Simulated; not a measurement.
Coulomb parameter of the 4f shell of the europium ion Eu+ in the model configuration [Xe] 4f6.5 6s1.5, as a second difference U = [E(n + 0.5) + E(n - 0.5) - 2 E(n)] / (0.5)^2 with all orbitals relaxed. "Bare": the charge of the atom changes with n. "Screened": the 6s shell takes up the change at fixed total charge, which measures U(4f,4f) + U(6s,6s) - 2 U(4f,6s). Calculated with a radial shooting solver on a logarithmic mesh with Libxc functionals: Dirac Kohn-Sham, LDA (Slater exchange, Perdew-Wang correlation), spin-unpolarised, spherical densities, point nucleus; open shells are shared between the two j in proportion to 2j + 1. Estimate both.

Answer. U(bare) = 15.087 eV, U(screened by 6s) = 6.546 eV.

Timing: 5 timed runs behind this needed 0.16 to 0.21 s of wall time each (median 0.2 s), on one thread (processor not recorded).
